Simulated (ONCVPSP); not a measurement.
## Pseudopotential generation for lawrencium (Lr): ONCV, PBE, fully relativistic.

ONCVPSP 4.0.1 was run on this input:

```
# ATOM AND REFERENCE CONFIGURATION
# atsym  z   nc   nv     iexc    psfile
  Lr 103.00   15    3        4      upf
#
#   n    l    f
    1    0    2.00
    2    0    2.00
    2    1    6.00
    3    0    2.00
    3    1    6.00
    3    2   10.00
    4    0    2.00
    4    1    6.00
    4    2   10.00
    4    3   14.00
    5    0    2.00
    5    1    6.00
    5    2   10.00
    6    0    2.00
    6    1    6.00
    5    3   14.00
    7    0    1.00
    7    1    2.00
#
# PSEUDOPOTENTIAL AND OPTIMIZATION
# lmax
    3
#
#   l,   rc,      ep,       ncon, nbas, qcut
    0    2.15    0.00    5    9    2.80
    1    3.05    0.00    4    7    3.30
    2    3.00    0.08    4    7    2.80
    3    1.20    0.00    4    8   15.40
#
# LOCAL POTENTIAL
# lloc, lpopt,  rc(5),   dvloc0
    4    5    0.80    3.00
#
# VANDERBILT-KLEINMAN-BYLANDER PROJECTORs
# l, nproj, debl
    0    2    2.00
    1    2    0.80
    2    2    1.30
    3    3    0.70
#
# MODEL CORE CHARGE
# icmod, fcfact, rcfact
    3    2.00    1.55
#
# LOG DERIVATIVE ANALYSIS
# epsh1, epsh2, depsh
   -2.00    5.00    0.02
#
# OUTPUT GRID
# rlmax, drl
    6.00    0.01
#
# TEST CONFIGURATIONS
# ncnf
    4
# nvcnf
#   n    l    f
    3
    5    3   14.00
    7    0    2.00
    7    1    1.00
#
    3
    5    3   14.00
    7    0    2.00
    7    1    0.00
#
    3
    5    3   14.00
    7    0    1.00
    7    1    0.00
#
    3
    5    3   13.00
    7    0    2.00
    7    1    1.00
#
```

Command:

```bash
oncvpspr.x < Lr.dat > Lr.out
```

Output (shortened: citation, most of the input echo, consistency checks and plot data are left out):

```
ONCVPSP  (Optimized Norm-Conservinng Vanderbilt PSeudopotential)
relativistic version 4.0.1

#   n    l    f        energy (Ha)
    1    0    2.00    -5.6539572D+03
    2    0    2.00    -1.1045688D+03
    2    1    6.00    -8.1624375D+02    -1.0678413D+03
    3    0    2.00    -2.8846366D+02
    3    1    6.00    -2.1229505D+02    -2.7197401D+02
    3    2   10.00    -1.7665436D+02    -1.8780504D+02
    4    0    2.00    -7.8207198D+01
    4    1    6.00    -5.4164168D+01    -7.0579511D+01
    4    2   10.00    -3.9718598D+01    -4.2569611D+01
    4    3   14.00    -2.3635942D+01    -2.4441701D+01
    5    0    2.00    -1.8403973D+01
    5    1    6.00    -1.0859071D+01    -1.5217448D+01
    5    2   10.00    -5.6743401D+00    -6.3099885D+00
    6    0    2.00    -2.7498455D+00
    6    1    6.00    -1.1013666D+00    -1.7837292D+00
    5    3   14.00    -5.3353778D-01    -6.3106670D-01
    7    0    1.00    -2.7607663D-01
    7    1    2.00    -8.3017569D-02    -1.2833268D-01

Reference configufation results
  iterations    33
  all-electron total energy (Ha)   -3.77853025D+04

Begin loop to  construct optimized pseudo wave functions
and semi-local pseudopoentials for all angular momenta

   Wellstate for l =  0  n =  9 kap= -1
     eigenvalue =   1.7239
     asymptotic potential =   2.2239
     half-point radius =  4.7025

Calculating optimized projector #   1

 for l=   0

    Fraction of norm inside rc  0.134880
    Optimizing pswf for qcut=   2.79 a_B^-1,  ecut=   3.90 Ha

optimize: ERROR ps0norm > uunorm, code will stop
```

The run stopped because the continuity conditions at rc already need more norm inside rc than the all-electron wave has, so norm conservation cannot be met.

The run took about 0.57 s on one core of a shared server CPU.
